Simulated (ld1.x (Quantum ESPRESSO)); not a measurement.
**Building the PAW potential for actinium (Ac) (PBE, fully relativistic).**

ld1.x (Quantum ESPRESSO) 7.5 was run on this input:

```
&input
   title='Ac', zed=89., rel=2, dft='PBE', iswitch=3,
   config='[Rn] 5f-2 6d1 7s2 7p0', rel_dist='average',
   nld=7, rlderiv=4.45, eminld=-5.0, emaxld=5.0, deld=0.02
 /
 &inputp
   pseudotype=3, lpaw=.true., tm=.true., lloc=-2, rcloc=3.00,
   nlcc=.true.,
   which_augfun='PSQ', rmatch_augfun_nc=.true.,
   file_pseudopw='Ac.UPF', file_wfcaegen='ae.wfc', file_wfcncgen='nc.wfc', file_beta='beta', file_chi='chi', file_wfcusgen='us.wfc'
 /
7
6S  1  0   2.00   0.00  2.00  2.50  0.0
7S  2  0   2.00   0.00  2.00  2.50  0.0
6P  2  1   6.00   0.00  3.60  4.10  0.0
7P  3  1   0.00   0.00  3.60  4.10  0.0
6D  3  2   1.00   0.00  3.50  3.85  0.0
6D  3  2   0.00   0.25  3.50  3.85  0.0
5F  4  3  -2.00   0.10  2.35  3.20  0.0
 &test
   configts(1)='6s2 6p6 6d1 7s2 7p0'
 /
```

Command:

```bash
ld1.x < Ac.in > Ac.out
```

Resulting log (shortened: banner, matrices, multipoles, cross overlaps and the repeated all-electron block are left out):

```
Program LD1 v.7.5

     !!!!!!!!!!!!!!!!!!! WARNING !!!!!!!!!!!!!!!!!!!!!!!
     Message from routine ld1_readin:
     US requires at least two energies per channel 5F
     !!!!!!!!!!!!!!!!!!!!!!!!!!!!!!!!!!!!!!!!!!!!!!!!!!!

     !!!!!!!!!!!!!!!!!!! WARNING !!!!!!!!!!!!!!!!!!!!!!!
     Message from routine ld1_readin:
     US requires at least two energies per channel 5F
     !!!!!!!!!!!!!!!!!!!!!!!!!!!!!!!!!!!!!!!!!!!!!!!!!!!
 classical turning point too close to mesh           7           0          -1
 classical turning point too close to mesh           7           1           1
 classical turning point too close to mesh           7           1          -2
     --------------------------- All-electron run ----------------------------

     Ac
     dirac relativistic calculation

     atomic number is 89.00
     dft =PBE   lsd =0 sic =0 latt =0  beta=0.20 tr2=1.0E-14
     Exchange-correlation= PBE
                           (   1   4   3   4   0   0   0)
     mesh =1289 r(mesh) = 100.62127 a.u. xmin = -7.00 dx = 0.01250
     1 Ry =  13.60569312 eV, c = 137.03599908

     n l j   nl                  e(Ry)          e(Ha)          e(eV)
     Spin orbit split results
     1 0 0.5 1S 1( 2.00)     -7856.3493     -3928.1746   -106891.0775
     2 0 0.5 2S 1( 2.00)     -1448.7226      -724.3613    -19710.8747
     2 1 0.5 2P 1( 2.00)     -1395.0982      -697.5491    -18981.2778
     2 1 1.5 2P 1( 4.00)     -1156.1222      -578.0611    -15729.8444
     3 0 0.5 3S 1( 2.00)      -361.1670      -180.5835     -4913.9272
     3 1 0.5 3P 1( 2.00)      -336.8969      -168.4484     -4583.7155
     3 1 1.5 3P 1( 4.00)      -282.3259      -141.1630     -3841.2402
     4 0 0.5 4S 1( 2.00)       -89.7161       -44.8580     -1220.6492
     4 1 0.5 4P 1( 2.00)       -78.9106       -39.4553     -1073.6340
     4 1 1.5 4P 1( 4.00)       -64.9323       -32.4662      -883.4496
     3 2 1.5 3D 1( 4.00)      -243.5678      -121.7839     -3313.9083
     3 2 2.5 3D 1( 6.00)      -232.3164      -116.1582     -3160.8263
     5 0 0.5 5S 1( 2.00)       -19.2227        -9.6113      -261.5378
     5 1 0.5 5P 1( 2.00)       -15.1625        -7.5812      -206.2963
     5 1 1.5 5P 1( 4.00)       -12.0287        -6.0143      -163.6585
     4 2 1.5 4D 1( 4.00)       -47.6267       -23.8134      -647.9947
     4 2 2.5 4D 1( 6.00)       -45.0370       -22.5185      -612.7591
     6 0 0.5 6S 1( 2.00)        -2.9654        -1.4827       -40.3464
     5 2 1.5 5D 1( 4.00)        -6.1258        -3.0629       -83.3459
     5 2 2.5 5D 1( 6.00)        -5.6724        -2.8362       -77.1768
     4 3 2.5 4F 1( 6.00)       -22.3620       -11.1810      -304.2512
     4 3 3.5 4F 1( 8.00)       -21.7098       -10.8549      -295.3772
     6 1 0.5 6P 1( 2.00)        -1.8428        -0.9214       -25.0722
     6 1 1.5 6P 1( 4.00)        -1.3502        -0.6751       -18.3706
     6 2 1.5 6D 1( 0.40)        -0.1821        -0.0911        -2.4777
     6 2 2.5 6D 1( 0.60)        -0.1544        -0.0772        -2.1009
     7 0 0.5 7S 1( 2.00)        -0.2902        -0.1451        -3.9478
     7 1 0.5 7P 1( 0.00)        -0.1150        -0.0575        -1.5642
     7 1 1.5 7P 1( 0.00)        -0.0787        -0.0394        -1.0712
     Averaged results
     1 0     1S 1( 2.00)     -7856.3493     -3928.1746   -106891.0775
     2 0     2S 1( 2.00)     -1448.7226      -724.3613    -19710.8747
     2 1     2P 1( 6.00)     -1235.7809      -617.8904    -16813.6556
     3 0     3S 1( 2.00)      -361.1670      -180.5835     -4913.9272
     3 1     3P 1( 6.00)      -300.5163      -150.2581     -4088.7320
     4 0     4S 1( 2.00)       -89.7161       -44.8580     -1220.6492
     4 1     4P 1( 6.00)       -69.5918       -34.7959      -946.8444
     3 2     3D 1(10.00)      -236.8170      -118.4085     -3222.0591
     5 0     5S 1( 2.00)       -19.2227        -9.6113      -261.5378
     5 1     5P 1( 6.00)       -13.0733        -6.5366      -177.8711
     4 2     4D 1(10.00)       -46.0729       -23.0364      -626.8533
     6 0     6S 1( 2.00)        -2.9654        -1.4827       -40.3464
     5 2     5D 1(10.00)        -5.8538        -2.9269       -79.6444
     4 3     4F 1(14.00)       -21.9893       -10.9947      -299.1803
     6 1     6P 1( 6.00)        -1.5144        -0.7572       -20.6044
     6 2     6D 1( 1.00)        -0.1655        -0.0827        -2.2516
     7 0     7S 1( 2.00)        -0.2902        -0.1451        -3.9478
     7 1     7P 1( 0.00)        -0.0908        -0.0454        -1.2355

     final scf error:  4.8E-15 reached in  34 iterations

     Etot =  -51572.182555 Ry,  -25786.091278 Ha, -701675.289532 eV

     Ekin =   62207.023073 Ry,   31103.511536 Ha,  846369.666022 eV
     Encl = -132253.521064 Ry,  -66126.760532 Ha,-1799400.822027 eV
     Eh   =   19375.442081 Ry,    9687.721041 Ha,  263616.319081 eV
     Exc  =    -901.126646 Ry,    -450.563323 Ha,  -12260.452608 eV

     normalization and overlap integrals

     s(1S/1S) =  1.000000  <r> =   0.0143  <r2> =    0.0003  r(max) =   0.0086
     s(2S/2S) =  1.000000  <r> =   0.0594  <r2> =    0.0042  r(max) =   0.0510
     s(2P/2P) =  1.000000  <r> =   0.0483  <r2> =    0.0030  r(max) =   0.0373
     s(2P/2P) =  1.000000  <r> =   0.0581  <r2> =    0.0041  r(max) =   0.0456
     s(3S/3S) =  1.000000  <r> =   0.1545  <r2> =    0.0275  r(max) =   0.1439
     s(3P/3P) =  1.000000  <r> =   0.1455  <r2> =    0.0248  r(max) =   0.1335
     s(3P/3P) =  1.000000  <r> =   0.1632  <r2> =    0.0310  r(max) =   0.1513
     s(4S/4S) =  1.000000  <r> =   0.3374  <r2> =    0.1287  r(max) =   0.3203
     s(4P/4P) =  1.000000  <r> =   0.3365  <r2> =    0.1290  r(max) =   0.3163
     s(4P/4P) =  1.000000  <r> =   0.3724  <r2> =    0.1575  r(max) =   0.3495
     s(3D/3D) =  1.000000  <r> =   0.1410  <r2> =    0.0233  r(max) =   0.1164
     s(3D/3D) =  1.000000  <r> =   0.1463  <r2> =    0.0250  r(max) =   0.1208
     s(5S/5S) =  1.000000  <r> =   0.7148  <r2> =    0.5713  r(max) =   0.6780
     s(5P/5P) =  1.000000  <r> =   0.7480  <r2> =    0.6285  r(max) =   0.6951
     s(5P/5P) =  1.000000  <r> =   0.8281  <r2> =    0.7699  r(max) =   0.7683
     s(4D/4D) =  1.000000  <r> =   0.3710  <r2> =    0.1587  r(max) =   0.3409
     s(4D/4D) =  1.000000  <r> =   0.3819  <r2> =    0.1680  r(max) =   0.3495
     s(6S/6S) =  1.000000  <r> =   1.6030  <r2> =    2.8712  r(max) =   1.4716
     s(5D/5D) =  1.000000  <r> =   0.9450  <r2> =    1.0158  r(max) =   0.8491
     s(5D/5D) =  1.000000  <r> =   0.9745  <r2> =    1.0805  r(max) =   0.8705
     s(4F/4F) =  1.000000  <r> =   0.3761  <r2> =    0.1666  r(max) =   0.3009
     s(4F/4F) =  1.000000  <r> =   0.3817  <r2> =    0.1714  r(max) =   0.3046
     s(6P/6P) =  1.000000  <r> =   1.8095  <r2> =    3.6834  r(max) =   1.6062
     s(6P/6P) =  1.000000  <r> =   2.0494  <r2> =    4.7345  r(max) =   1.7974
     s(6D/6D) =  1.000000  <r> =   3.4479  <r2> =   14.1757  r(max) =   2.5828
     s(6D/6D) =  1.000000  <r> =   3.6578  <r2> =   16.0058  r(max) =   2.7152
     s(7S/7S) =  1.000000  <r> =   4.3443  <r2> =   21.2937  r(max) =   3.7579
     s(7P/7P) =  1.000000  <r> =   5.7078  <r2> =   37.2362  r(max) =   4.7653
     s(7P/7P) =  1.000000  <r> =   6.5747  <r2> =   49.4713  r(max) =   5.3998

     ------------------------ End of All-electron run ------------------------

     --------------------- Generating PAW atomic setup --------------------

      Generating local potential from pseudized AE potential:
      Matching radius rcloc =   3.0000
      Enforcing V''(0)=0 (lloc=-2)

      Local pseudo, rcloc= 2.963 Estimated cut-off energy=     3.76 Ry

      Computing core charge for nlcc:

       r > 1.30 : true rho core
       r < 1.30 : rho core = a sin(br)/r    a=  13.29  b=   2.08

      Integrated core pseudo-charge :  10.63

     Fully relativistic calculation: |psi|^2

     Wfc 6S LC norm =  0.99975793 SC norm =  0.00024207 missing  0.00000000
     Speed at rcutus      0.444 a.u.,  v/c =  0.003239,  (v/c)^2 = -0.00001049

     Wfc 7S LC norm =  0.99996815 SC norm =  0.00003085 missing  0.00000100
     Speed at rcutus      0.381 a.u.,  v/c =  0.002778,  (v/c)^2 =  0.00000772

     Wfc 6P LC norm =  0.99981078 SC norm =  0.00018921 missing  0.00000000
     Speed at rcutus      0.097 a.u.,  v/c =  0.000710,  (v/c)^2 = -0.00000050

     Wfc 6P LC norm =  0.99985179 SC norm =  0.00014818 missing  0.00000003
     Speed at rcutus      0.133 a.u.,  v/c =  0.000973,  (v/c)^2 = -0.00000095

     Wfc 7P LC norm =  0.99998259 SC norm =  0.00001732 missing  0.00000009
     Speed at rcutus      0.293 a.u.,  v/c =  0.002139,  (v/c)^2 =  0.00000458

     Wfc 7P LC norm =  0.99998683 SC norm =  0.00001156 missing  0.00000161
     Speed at rcutus      0.247 a.u.,  v/c =  0.001805,  (v/c)^2 =  0.00000326

     Wfc 6D LC norm =  0.99994749 SC norm =  0.00005249 missing  0.00000001
     Speed at rcutus      0.317 a.u.,  v/c =  0.002310,  (v/c)^2 =  0.00000534

     Wfc 6D LC norm =  0.99995350 SC norm =  0.00004503 missing  0.00000147
     Speed at rcutus      0.333 a.u.,  v/c =  0.002428,  (v/c)^2 =  0.00000589
      Wfc-us  6S rcutus= 2.488  Estimated cut-off energy=     8.95 Ry
      Wfc-us  7S rcutus= 2.488  Estimated cut-off energy=    17.82 Ry
      Wfc-us  6P rcutus= 4.102  Estimated cut-off energy=     5.47 Ry
      Wfc-us  6P rcutus= 4.102  Estimated cut-off energy=     5.33 Ry
      Wfc-us  7P rcutus= 4.102  Estimated cut-off energy=     4.28 Ry
      Wfc-us  7P rcutus= 4.102  Estimated cut-off energy=     9.98 Ry
      Wfc-us  6D rcutus= 3.805  Estimated cut-off energy=     7.96 Ry
      Wfc-us  6D rcutus= 3.805  Estimated cut-off energy=     7.91 Ry
      Wfc-us  6D rcutus= 3.805  Estimated cut-off energy=    11.16 Ry
      Wfc-us  6D rcutus= 3.805  Estimated cut-off energy=    10.32 Ry
      Wfc-us  5F rcutus= 3.194  Estimated cut-off energy=    17.53 Ry
      Wfc-us  5F rcutus= 3.194  Estimated cut-off energy=    16.51 Ry

     Required augmentation: PSQ   radius:    4.100000

     Q pseudized with Bessel functions
     Expected ecutrho=     104.2875 due to l1=  0   l2=  3

     Estimated PAW energy = -949.107453 Ryd

     ------------------- End of pseudopotential generation -------------------

 classical turning point too close to mesh           7           0          -1
 classical turning point too close to mesh           7           1           1
 classical turning point too close to mesh           7           1          -2
     Computing logarithmic derivative in   4.44879

       Warning: n=3, l=1 expected 1 nodes, found 0
       Setting wfc to zero for this iteration
       (This warning will only be printed once per wavefunction)

       Zero norm: self consistency problem; state:  7 (l=  1, j=0.5)
     Computing logarithmic derivative in   4.44879
     Computing the partial wave expansion
     R is outside the sphere for l=    0 j= 0.50
     R is outside the sphere for l=    0 j= 0.50
     R is outside the sphere for l=    1 j= 0.50
     R is outside the sphere for l=    1 j= 0.50
     R is outside the sphere for l=    1 j= 1.50
     R is outside the sphere for l=    1 j= 1.50
     R is outside the sphere for l=    2 j= 1.50
     R is outside the sphere for l=    2 j= 1.50
     R is outside the sphere for l=    2 j= 2.50
     R is outside the sphere for l=    2 j= 2.50
     R is outside the sphere for l=    3 j= 2.50
     R is outside the sphere for l=    3 j= 3.50

     ---------------------- Testing the pseudopotential ----------------------

     Ac
     dirac relativistic calculation

     atomic number is 89.00   valence charge is 11.00
     dft = SLA  PW   PBX  PBC   lsd =0 sic =0 latt =0  beta=0.20 tr2=1.0E-14
     mesh =1289 r(mesh) = 100.62127 xmin = -7.00 dx = 0.01250

     n l  j  nl             e AE (Ry)       e PS (Ry)    De AE-PS (Ry)
     1 0 0.5 6S   1( 2.00)       -2.96540       -2.96540        0.00000
     2 1 0.5 6P   1( 2.00)       -1.84277       -1.84277        0.00000
     2 1 1.5 6P   1( 4.00)       -1.35021       -1.35021        0.00000
     3 2 1.5 6D   1( 0.40)       -0.18211       -0.18211        0.00000
     3 2 2.5 6D   1( 0.60)       -0.15441       -0.15441        0.00000
     2 0 0.5 7S   1( 2.00)       -0.29015       -0.29015        0.00000
     3 1 0.5 7P   1( 0.00)       -0.11496       -0.11496        0.00000
     3 1 1.5 7P   1( 0.00)       -0.07873       -0.07873        0.00000

     eps = 5.3E-18  iter =  4

     Etot =  -51572.182555 Ry,  -25786.091278 Ha, -701675.289532 eV
     Etotps =  -949.107452 Ry,    -474.553726 Ha,  -12913.264735 eV

     Ekin =     129.543547 Ry,      64.771774 Ha,    1762.529749 eV
     Encl =    -223.491887 Ry,    -111.745943 Ha,   -3040.762025 eV
     Ehrt =      45.967532 Ry,      22.983766 Ha,     625.420139 eV
     Ecxc =    -901.126645 Ry,    -450.563323 Ha,  -12260.452598 eV
     (Ecc =     -16.697778 Ry,      -8.348889 Ha,    -227.184848 eV)

     ---------------------- End of pseudopotential test ----------------------
```

Generation and configuration tests took about 3.6 s on one core of a shared server CPU.
